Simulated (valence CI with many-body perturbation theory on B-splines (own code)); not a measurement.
**No LXXXVIII: electric-dipole lines**

Level of theory: valence CI with perturbative core correlation (CI+MBPT): five valence electrons over a frozen Dirac-Fock core [Ne], a basis of 11 s, 11 p, 10 d, 8 f, 5 g, 2 h functions for each j, with the one-electron correlation potential Σ1, the two-electron term Σ2, the three-electron term Σ3, Breit, model QED; selected CI, second order for the rest, scaled by the run's own slope (own B-spline code, finite nucleus).

No measured spectrum was set against this ion. As an estimate, large intervals hold to a few tenths of a per cent, small ones and those within an open d or f shell to about a per cent. Among the levels kept, up to 3500 cm⁻¹ of a level comes from second order outside the variational space, and about a tenth of that is noise between levels of different J, which matters for small intervals.

Lines 151 to 200 of 596 in falling wavelength, among levels below 38586 × 10³ cm⁻¹, chosen from the strongest by gf and those to the six lowest levels. Wavelengths and rates use the calculated energies. Electric multipoles are in the length gauge, E1 and E2 with the static RPA response of the core. Weak lines are less certain than strong ones. Lines between different terms over intervals too small for the method are left out, as are lines whose strength nearly cancels. The highest levels of a list are the least certain.

Levels are named by their leading jj configuration (3d3/2^4 stands for four electrons in 3d with j = 3/2), which in mixed levels can hold well under half, so a name can repeat and another be missing. Letters in brackets count levels of one name in rising energy.

```tsv
λ vac (Å)	Upper	Lower	A (s⁻¹)	log gf	Branch %
16.83	(3s 3p1/2^2 3d3/2 3d5/2) J=3/2 [b]	(3s 3p1/2^2 3p3/2 3d3/2) J=3/2 [b]	8.47e+11	-0.84	44.4
16.83	(3s 3p1/2^2 3p3/2 3d5/2) J=3/2 [b]	(3s 3p1/2^2 3p3/2^2) J=1/2	9.21e+11	-0.81	8.6
16.83	(3s 3p1/2 3p3/2^2 3d5/2) J=3/2 [d]	(3s 3p1/2 3p3/2^3) J=3/2 [b]	2.04e+12	-0.46	5.0
16.80	(3s 3p1/2 3p3/2^2 3d5/2) J=5/2 [b]	(3s 3p1/2 3p3/2^3) J=3/2 [a]	1.50e+12	-0.42	8.0
16.80	(3s 3p1/2 3p3/2^2 3d5/2) J=5/2 [d]	(3s 3p1/2 3p3/2^3) J=5/2	1.70e+12	-0.37	11.7
16.79	(3s^2 3p1/2 3p3/2 3d5/2) J=7/2 [b]	(3s^2 3p1/2 3p3/2^2) J=5/2	2.86e+12	-0.01	99.8
16.79	(3s^2 3p1/2 3d3/2 3d5/2) J=5/2 [a]	(3s^2 3p1/2 3p3/2 3d3/2) J=3/2 [a]	1.79e+12	-0.34	58.7
16.79	(3s^2 3p3/2 3d3/2 3d5/2) J=3/2 [b]	(3s^2 3p3/2^2 3d3/2) J=1/2	4.26e+11	-1.14	0.6
16.78	(3s^2 3p3/2 3d3/2 3d5/2) J=5/2 [d]	(3s^2 3p3/2^2 3d3/2) J=3/2 [b]	1.59e+12	-0.39	1.9
16.75	(3s^2 3p1/2 3d3/2 3d5/2) J=5/2 [b]	(3s^2 3p1/2 3p3/2 3d3/2) J=5/2 [a]	4.13e+11	-0.98	6.3
16.75	(3s 3p1/2^2 3d3/2 3d5/2) J=9/2	(3s 3p1/2^2 3p3/2 3d3/2) J=7/2	1.68e+12	-0.15	90.7
16.74	(3s^2 3p3/2^2 3d5/2) J=3/2	(3s^2 3p3/2^3) J=3/2	2.85e+12	-0.32	80.8
16.74	(3s 3p1/2^2 3d5/2^2) J=5/2	(3s 3p1/2^2 3p3/2 3d5/2) J=7/2 [a]	3.37e+11	-1.07	9.4
16.73	(3s 3p1/2^2 3d3/2 3d5/2) J=3/2 [a]	(3s 3p1/2^2 3p3/2 3d3/2) J=1/2 [a]	1.22e+12	-0.69	65.6
16.73	(3s^2 3p1/2 3d5/2^2) J=1/2	(3s^2 3p1/2 3p3/2 3d5/2) J=1/2	1.20e+12	-1.00	28.0
16.73	(3s^2 3p1/2 3d3/2 3d5/2) J=1/2	(3s^2 3p1/2 3p3/2 3d3/2) J=1/2 [a]	1.47e+12	-0.91	67.2
16.71	(3s 3p1/2 3p3/2^2 3d5/2) J=3/2 [d]	(3s 3p1/2 3p3/2^3) J=1/2	4.06e+11	-1.17	1.0
16.70	(3s^2 3p3/2 3d3/2 3d5/2) J=5/2 [c]	(3s^2 3p3/2^2 3d3/2) J=3/2 [a]	2.21e+12	-0.26	2.3
16.70	(3s 3p1/2 3p3/2^2 3d5/2) J=7/2 [d]	(3s 3p1/2 3p3/2^3) J=5/2	3.66e+11	-0.91	0.6
16.67	(3s^2 3p1/2 3d5/2^2) J=9/2	(3s^2 3p1/2 3p3/2 3d5/2) J=9/2	9.10e+11	-0.42	28.1
16.67	(3s 3p1/2^2 3d5/2^2) J=1/2	(3s 3p1/2^2 3p3/2 3d5/2) J=3/2 [b]	2.01e+12	-0.78	49.0
16.66	(3s 3p1/2 3p3/2^2 3d5/2) J=5/2 [f]	(3s 3p1/2 3p3/2^3) J=3/2 [b]	2.80e+12	-0.16	4.8
16.65	(3s^2 3p1/2 3d5/2^2) J=1/2	(3s^2 3p1/2 3p3/2 3d5/2) J=3/2 [b]	2.97e+12	-0.61	69.2
16.64	(3s 3p1/2 3p3/2^2 3d5/2) J=7/2 [e]	(3s 3p1/2 3p3/2^3) J=5/2	2.67e+12	-0.05	8.9
16.62	(3s^2 3p3/2 3d3/2 3d5/2) J=7/2 [c]	(3s^2 3p3/2^2 3d3/2) J=5/2	2.74e+12	-0.04	3.1
16.62	(3s^2 3p1/2 3d5/2^2) J=3/2	(3s^2 3p1/2 3p3/2 3d5/2) J=5/2 [a]	5.23e+11	-1.06	12.9
16.62	(3s 3p1/2^2 3d3/2 3d5/2) J=3/2 [a]	(3s 3p1/2^2 3p3/2 3d3/2) J=3/2 [a]	4.13e+11	-1.17	22.2
16.60	(3s^2 3p1/2 3d3/2 3d5/2) J=7/2 [b]	(3s^2 3p1/2 3p3/2 3d3/2) J=5/2 [b]	1.78e+12	-0.23	1.9
16.59	(3s^2 3p3/2 3d3/2 3d5/2) J=3/2 [c]	(3s^2 3p3/2^2 3d3/2) J=1/2	1.97e+12	-0.49	1.7
16.59	(3s 3p1/2^2 3d5/2^2) J=1/2	(3s 3p1/2^2 3p3/2 3d5/2) J=1/2	9.91e+11	-1.09	24.1
16.58	(3s^2 3p3/2^2 3d5/2) J=5/2 [b]	(3s^2 3p3/2^3) J=3/2	3.99e+12	-0.01	94.3
16.58	(3s^2 3p1/2 3p3/2 3d5/2) J=5/2 [b]	(3s^2 3p1/2 3p3/2^2) J=3/2	2.83e+12	-0.16	82.0
16.58	(3s 3p1/2 3p3/2^2 3d5/2) J=3/2 [b]	(3s 3p1/2 3p3/2^3) J=3/2 [a]	9.55e+11	-0.80	5.2
16.55	(3s 3p1/2 3p3/2^2 3d5/2) J=3/2 [e]	(3s 3p1/2 3p3/2^3) J=1/2	2.28e+12	-0.43	4.8
16.55	(3s^2 3p1/2 3d5/2^2) J=5/2	(3s^2 3p1/2 3p3/2 3d5/2) J=5/2 [a]	2.04e+12	-0.30	54.9
16.54	(3s 3p1/2 3p3/2^2 3d5/2) J=5/2 [e]	(3s 3p1/2 3p3/2^3) J=5/2	9.65e+11	-0.62	3.6
16.52	(3s 3p1/2^2 3d5/2^2) J=5/2	(3s 3p1/2^2 3p3/2 3d5/2) J=5/2	2.03e+12	-0.30	56.5
16.51	(3s^2 3p1/2 3d5/2^2) J=3/2	(3s^2 3p1/2 3p3/2 3d5/2) J=3/2 [a]	2.32e+12	-0.42	57.1
16.49	(3s^2 3p1/2 3d3/2 3d5/2) J=5/2 [b]	(3s^2 3p1/2 3p3/2 3d3/2) J=3/2 [a]	2.35e+11	-1.24	3.6
16.48	(3s^2 3p1/2 3p3/2 3d5/2) J=3/2 [b]	(3s^2 3p1/2 3p3/2^2) J=5/2	2.46e+11	-1.40	12.0
16.47	(3s 3p1/2^2 3d5/2^2) J=3/2	(3s 3p1/2^2 3p3/2 3d5/2) J=3/2 [a]	1.32e+12	-0.67	35.5
16.45	(3s 3p1/2^2 3d3/2 3d5/2) J=7/2 [b]	(3s 3p1/2^2 3p3/2 3d3/2) J=7/2	2.10e+11	-1.17	11.2
16.44	(3s^2 3p3/2 3d3/2 3d5/2) J=3/2 [c]	(3s^2 3p3/2^2 3d3/2) J=3/2 [a]	7.36e+11	-0.92	0.6
16.43	(3s 3p1/2^2 3p3/2 3d5/2) J=7/2 [b]	(3s 3p1/2^2 3p3/2^2) J=5/2	8.07e+11	-0.58	5.1
16.43	(3s 3p1/2 3p3/2^2 3d5/2) J=5/2 [c]	(3s 3p1/2 3p3/2^3) J=3/2 [a]	1.51e+12	-0.44	5.4
16.41	(3s^2 3p1/2 3d5/2^2) J=7/2	(3s^2 3p1/2 3p3/2 3d5/2) J=7/2 [a]	1.01e+12	-0.49	26.3
16.41	(3s^2 3p3/2 3d3/2 3d5/2) J=5/2 [c]	(3s^2 3p3/2^2 3d3/2) J=5/2	7.37e+11	-0.75	0.8
16.41	(3s 3p1/2^2 3d5/2^2) J=9/2	(3s 3p1/2^2 3p3/2 3d5/2) J=9/2	8.83e+11	-0.45	27.6
16.36	(3s^2 3p3/2 3d3/2 3d5/2) J=9/2 [b]	(3s^2 3p3/2^2 3d3/2) J=7/2	3.08e+12	0.09	4.1
16.34	(3s^2 3p3/2 3d3/2 3d5/2) J=5/2 [d]	(3s^2 3p3/2^2 3d3/2) J=3/2 [a]	3.07e+11	-1.13	0.4
```

How does gf follow from A for the line at 16.48 Å?

gf = 1.4992 × (2J+1)_upper × A / σ², with σ = 6066542 cm⁻¹ and 2J+1 = 4: gf = 0.0401.

Timing: a run of the calculation behind this took 2.4 min (wall time) on one thread of Arm Neoverse V1. The host was shared with other jobs, which can slow a run.
